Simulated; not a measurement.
Start from `BrB1C=C1` and change one atom or group to get `FB1C=C1`.

PBE0-D4/def2-TZVP geometries, multiplicity 1.

Scalar relativity is left out up to krypton.

```json
{"property": "HOMO energy (PBE/def2-TZVPP) / eV", "`BrB1C=C1`": "-6.32"}
{"property": "HOMO–LUMO gap (ωB97M-V/def2-TZVPP) / eV", "`BrB1C=C1`": "11.39"}
{"property": "HOMO energy (PBE0/def2-TZVPP) / eV", "`BrB1C=C1`": "-7.60"}
{"property": "HOMO–LUMO gap (B3LYP/def2-TZVPP) / eV", "`BrB1C=C1`": "6.54"}
{"property": "LUMO energy (PBE/def2-TZVPP) / eV", "`BrB1C=C1`": "-1.71"}
{"property": "HOMO–LUMO gap (PBE/def2-TZVPP) / eV", "`BrB1C=C1`": "4.61"}
```

(1) What does the change do to each property? (Estimate.)

Answers

(1) Computed: 
| property | `FB1C=C1` | shift |
| --- | --- | --- |
| HOMO energy (PBE/def2-TZVPP) / eV | -6.57 | -0.25 |
| HOMO–LUMO gap (ωB97M-V/def2-TZVPP) / eV | 11.97 | 0.58 |
| HOMO energy (PBE0/def2-TZVPP) / eV | -7.99 | -0.39 |
| HOMO–LUMO gap (B3LYP/def2-TZVPP) / eV | 7.03 | 0.49 |
| LUMO energy (PBE/def2-TZVPP) / eV | -1.63 | 0.08 |
| HOMO–LUMO gap (PBE/def2-TZVPP) / eV | 4.94 | 0.33 |

With PBE0 the HOMO falls by 0.39 eV and the LUMO rises by 0.07 eV, so the gap widens by about 0.46 eV. PBE moves the HOMO by -0.25 eV and ωB97M-V by -0.49 eV.

B3LYP here is the variant with VWN-RPA as its local correlation; programs differ in this.

Spin–orbit coupling is left out; it splits and shifts lone-pair levels of the heavy atoms by tenths of an eV.

Positive LUMOs are unbound, so they and the gaps depend on the basis.

Wall-clock times of runs on species here (6 atoms): PBE0-D4/def2-TZVPP single point (2 runs), 1.3 to 2.6 s each; B97M-V/def2-TZVPP single point (2 runs), 3.6 to 8.5 s each; wB97M-V/def2-TZVPP single point (2 runs), 4 to 10 s each; PBE0-D4/def2-TZVP relaxation (2 runs), 7 to 16 s each; PBE0-D4/def2-TZVP vibrational analysis (2 runs), 27 to 82 s each. They ran on 2 threads of AMD EPYC 7B13 or Arm Neoverse V1. The hosts were shared, so the times are rough. The program was a development build.
